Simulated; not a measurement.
Values are calculated unless marked as measured or tabulated.
Fm V, 96 electrons, occupied as [Hg] 5f10 6p5.5 7p0.5 (fractional occupations, a model configuration). Code: a radial shooting solver on a logarithmic mesh with Libxc functionals. Model: Dirac Kohn-Sham, LDA (Slater exchange, VWN5 correlation), spin-unpolarised, spherical densities, point nucleus; open shells fill j = l - 1/2 first.

Normalised radial functions P(r) = r R(r) (large component), r in bohr:

| r | 6d3/2 | 7p1/2 |
|---|---|---|
| 0.0009337 | 0.0000 | 0.0081 |
| 0.001276 | 0.0001 | 0.0104 |
| 0.001743 | 0.0001 | 0.0136 |
| 0.002381 | 0.0003 | 0.0180 |
| 0.003253 | 0.0005 | 0.0240 |
| 0.004443 | 0.0011 | 0.0321 |
| 0.00607 | 0.0022 | 0.0428 |
| 0.008293 | 0.0046 | 0.0562 |
| 0.01133 | 0.0093 | 0.0714 |
| 0.0156 | 0.0189 | 0.0853 |
| 0.02132 | 0.0365 | 0.0900 |
| 0.02912 | 0.0663 | 0.0743 |
| 0.03978 | 0.1102 | 0.0276 |
| 0.05435 | 0.1597 | -0.0472 |
| 0.07425 | 0.1852 | -0.1140 |
| 0.1014 | 0.1367 | -0.1052 |
| 0.1386 | -0.0157 | 0.0155 |
| 0.1893 | -0.2024 | 0.1548 |
| 0.2586 | -0.2379 | 0.1203 |
| 0.3533 | -0.0028 | -0.1121 |
| 0.4827 | 0.3183 | -0.2416 |
| 0.6595 | 0.3427 | -0.0140 |
| 0.9009 | -0.0481 | 0.3272 |
| 1.231 | -0.5514 | 0.3206 |
| 1.681 | -0.8034 | -0.1132 |
| 2.297 | -0.6885 | -0.5879 |
| 3.138 | -0.3734 | -0.6733 |
| 4.287 | -0.1177 | -0.3847 |
| 5.857 | -0.0179 | -0.1049 |
| 8.002 | -0.0010 | -0.0114 |

6d3/2 (empty): eigenvalue -38.198 eV, 3 radial nodes at r = 0.135, 0.354, 0.875 bohr, <r> = 2.03 bohr, 90 % of the charge inside 2.96 bohr. 7p1/2: eigenvalue -29.295 eV, 5 radial nodes at r = 0.0451, 0.134, 0.308, 0.667, 1.57 bohr, <r> = 3.02 bohr, 90 % of the charge inside 4.25 bohr.

Run time: the run behind this needed 0.29 s (wall time) on one thread (processor not recorded).
